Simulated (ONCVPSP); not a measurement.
## LDA (Perdew-Wang 92) ONCV dataset for rhenium, scalar-relativistic all-electron reference.

* Element: Re (Z = 75)
* Generator: ONCVPSP 4.0.1
* Type: optimised norm-conserving Vanderbilt (ONCV)
* Functional: LDA (Perdew-Wang 92)
* Relativity: scalar-relativistic
* Frozen core: [Kr] 4d10
* Valence charge: 29
* Reference configuration: 4f14 5s2 5p6 5d5 6s2
* Partial waves: 5s+6s: rc 1.90 bohr, ncon 4, nbas 7, qcut 6.3 1/bohr, 2 projectors; 5p: rc 1.60 bohr, ncon 4, nbas 7, qcut 9.5 1/bohr, 3 projectors, debl 0.5 Ha; 5d: rc 1.50 bohr, ncon 4, nbas 8, qcut 6.7 1/bohr, 1 projector; 4f: rc 0.55 bohr, ncon 4, nbas 9, qcut 22.2 1/bohr, 2 projectors, debl 1.6 Ha
* Local potential: polynomial inside 0.45 bohr (lpopt 2, dvloc0 3 Ha)
* Core correction: polynomial model core, fcfact 0.75

In the p channel the program set the typed energies aside and used -1.735, 0.250, 0.750 Ha.

All-electron outer shells of the reference configuration (LDA (PZ), scalar-relativistic, ld1.x):

```json
{"shell": "4d", "level (eV)": "-255.18", "outermost node (bohr)": "0.21", "outermost maximum (bohr)": "0.44"}
{"shell": "5s", "level (eV)": "-85.51", "outermost node (bohr)": "0.52", "outermost maximum (bohr)": "0.93"}
{"shell": "5p", "level (eV)": "-47.21", "outermost node (bohr)": "0.56", "outermost maximum (bohr)": "1.06"}
{"shell": "4f", "level (eV)": "-42.60", "outermost node (bohr)": "–", "outermost maximum (bohr)": "0.41"}
{"shell": "6s", "level (eV)": "-6.16", "outermost node (bohr)": "1.24", "outermost maximum (bohr)": "2.54"}
{"shell": "5d", "level (eV)": "-5.57", "outermost node (bohr)": "0.62", "outermost maximum (bohr)": "1.43"}
```

Problem. Estimate the cutoffs (Ha) at which the residual kinetic energy of the hardest occupied pseudo-wave falls to 1 and 0.1 mHa per electron.

Solution. 1094 Ha and 1378 Ha.

Problem. Does the potential have ghost states?

Solution. Ghosts flagged at negative energy: s at -641.0 eV, p at -140.7 eV, d at -56.2 eV; GHOST(+) flags only above 600 eV. A true bound ghost makes a file unfit for plane-wave use.

Problem. Which valence shell sets the plane-wave cutoff?

Solution. 4f: 1094 Ha for 1 mHa per electron, against 28 Ha for 5p.

Problem. Tests: 4f14 5s2 5p6 5d5 6s1; 4f14 5s2 5p6 5d5 6s0; 4f14 5s2 5p6 5d4 6s0; 4f14 5s2 5p6 5d4 6s2 6p1. Which has the largest error in its energy relative to the reference configuration, and how large is it?

Solution. 4f14 5s2 5p6 5d4 6s0, with -22 meV (all-electron minus pseudo) on +53.63 eV.

The ONCVPSP run behind this took 8.8 s (wall time) on one thread (processor not recorded).
